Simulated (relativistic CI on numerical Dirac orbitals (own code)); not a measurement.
**Sensitivity of the levels of Lr XXXIX to α and to the nuclear radius**

Method of calculation: Dirac-Coulomb-Breit CI, orbitals from a KLI potential per configuration, derivatives by finite differences, unscaled Slater integrals, QED left out (own radial code, finite nucleus).

Configuration list (outside the closed core [Kr] 4d10 4f14): 5s²5p³, 5s5p⁴, 5s²5p²5d, 5p⁵, 5s²5p5d², 5s²5p²5f, 5s5p³5d, 5s5p³5f. Levels of other configurations are missing.

With x = (α/α₀)² − 1 an excitation energy changes as ω = ω₀ + qx; K = 2q/ω₀ is the relative enhancement. Terms are leading LS components, so labels can repeat. The field-shift factor is F = δν/δ⟨r²⟩ for the transition from the lowest level.

Lowest level 5s²5p³ ²P°3/2.

```
         Level  ω₀ (cm⁻¹)   q (cm⁻¹)      K  F (GHz/fm²)
5s²5p²5d ²D3/2    1136290      63330  0.111          100
 5s²5p³ ⁴S°3/2    1168383  1.896e+06   3.24        -2000
 5s²5p³ ²D°5/2    1201596  1.889e+06   3.14        -1990
 5s²5p³ ²P°1/2    1246550  1.893e+06   3.04        -1990
5s²5p²5d ²D5/2    1395484     300300   0.43         66.5
   5s5p⁴ ⁴P5/2    1927529   2.09e+06   2.17       -11700
   5s5p⁴ ²S1/2    2029029  2.099e+06   2.07       -11600
   5s5p⁴ ²P3/2    2039557  2.081e+06   2.04       -11200
5s²5p²5d ⁴F5/2    2301743  1.958e+06    1.7        -1880
5s²5p²5d ⁴D1/2    2306335  1.962e+06    1.7        -1900
5s²5p²5d ⁴F3/2    2307332  1.965e+06    1.7        -2010
5s²5p²5d ²G7/2    2336526  1.957e+06   1.68        -1860
 5s²5p³ ²P°3/2    2421041  3.788e+06   3.13        -4040
```

At this charge energies of transitions that change n are usually good to better than 1 %, and those within a shell (Δn = 0) to a few per cent.
